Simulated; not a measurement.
Program: an electronic-structure code.

Input:

```yaml
crystal:
  periodic: [false, false, false]
  atoms:
    - { symbol: B, position_ang: [0.86407, 0.458146, 0.723127] }
    - { symbol: B, position_ang: [-0.457357, 1.247916, 0.12045] }
    - { symbol: O, position_ang: [-1.452751, 0.852956, -0.591207] }
    - { symbol: Si, position_ang: [-0.326163, -0.725985, -0.440763] }
    - { symbol: F, position_ang: [0.070707, -1.044242, -1.990195] }
    - { symbol: H, position_ang: [0.792477, 0.182421, 1.910038] }
    - { symbol: H, position_ang: [1.952191, 0.698796, 0.232233] }
    - { symbol: H, position_ang: [-1.351074, -1.727208, -0.019284] }
basis:
  gaussian: { orbitals: def2-SVP }
hamiltonian:
  xc: pbe
neb:
  order_check: false
  images: 7
  f_tol: 0.03
  max_iterations: 8
  initial_path: idpp
  final_atoms:
    - { symbol: B, position_ang: [0.86428238, 0.45790413, 0.7221376] }
    - { symbol: B, position_ang: [-0.45537862, 1.24884708, 0.11729971] }
    - { symbol: O, position_ang: [-1.45260378, 0.85477331, -0.59226915] }
    - { symbol: Si, position_ang: [-0.3265438, -0.72592455, -0.44070144] }
    - { symbol: F, position_ang: [0.07159584, -1.0452152, -1.98972664] }
    - { symbol: H, position_ang: [1.95539327, 0.6943949, 0.23618023] }
    - { symbol: H, position_ang: [0.78638981, 0.18512965, 1.90977003] }
    - { symbol: H, position_ang: [-1.3510351, -1.72710933, -0.01829134] }
  optimiser: bfgs
```

Command:

```bash
$ dft run input.yaml --threads 1 --pin off --max-ram 2048MiB --backend cpu --events-out ev --progress --plain --runs-dir out
```

Question: Does this input run?

Answer: The input was rejected before any iteration.

```
Error: YAML parse error: error: line 31 column 14: unknown variant `bfgs`, expected one of quadratic_models, fire, lbfgs
  --> <input>:31:14
   |
29 |     - { symbol: H, position_ang: [0.78638981, 0.18512965, 1.90977003] }
30 |     - { symbol: H, position_ang: [-1.3510351, -1.72710933, -0.01829134] }
31 |   optimiser: bfgs
   |              ^ unknown variant `bfgs`, expected one of quadratic_models, fire, lbfgs
```

The PBE/def2-SVP path search behind this (8 atoms in its input) lasted 0.01 s of wall time on one thread of Arm Neoverse V2. The host was shared with other jobs. The program was a development build.
